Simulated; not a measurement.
Species: Fm47+. Configuration: [Kr] 4d10 4f7 (the NIST ground configuration).

All-electron calculation, non-relativistic Kohn-Sham, TPSS, spin-polarised, spherical densities, point nucleus; open shells are filled with parallel spins first (spin-orbit coupling, left out, can overturn this in heavy ions); meta-GGA in the generalised Kohn-Sham scheme; relativity is left out, which matters for an element this heavy. Program: a radial shooting solver on a logarithmic mesh with Libxc functionals.

Energy parts (Ry):
total: -59834.5740
kinetic: 59827.9673
electron-nucleus: -133551.8416
Hartree: 14720.8283
exchange-correlation: -831.5280

Orbitals (lengths in bohr, moments of r in powers of bohr; <r^-3> diverges for s and p1/2):
| orbital | occ. | eigenvalue (Ry) | <r^-3> |
|---|---|---|---|
| 1s down | 1 | -8933.047 | - |
| 1s up | 1 | -8933.045 | - |
| 2s up | 1 | -1697.626 | - |
| 2s down | 1 | -1697.582 | - |
| 2p up | 3 | -1651.345 | 36510 |
| 2p down | 3 | -1651.317 | 36520 |
| 3s up | 1 | -546.5362 | - |
| 3s down | 1 | -545.3690 | - |
| 3p up | 3 | -523.8541 | 8520 |
| 3p down | 3 | -522.8011 | 8552 |
| 3d up | 5 | -481.8011 | 1562 |
| 3d down | 5 | -481.0430 | 1567 |
| 4s up | 1 | -237.8378 | - |
| 4s down | 1 | -236.8143 | - |
| 4p up | 3 | -227.0681 | 2583 |
| 4p down | 3 | -226.0042 | 2560 |
| 4d up | 5 | -207.3344 | 452.0 |
| 4d down | 5 | -206.1492 | 447.2 |
| 4f up | 7 | -181.1394 | 127.4 |
| 4f down | 0 | -179.6391 | 126.7 |

The highest occupied level is 4f up at -2464.5 eV. The density falls to 0.001 e/bohr^3 at r = 0.89 bohr. The spin density at the nucleus is -15.78 e/bohr^3 (1s 0.03, 2s -4.27, 3s -32.20, 4s 20.65). Spin moment in Bohr magnetons: 7. Summed over all electrons, <r^2> = 2.889 bohr^2, which gives a Langevin (diamagnetic) susceptibility term of -2.29 x 10^-6 cm^3/mol.

The calculation behind this took 0.16 s of wall time on one thread (processor not recorded).
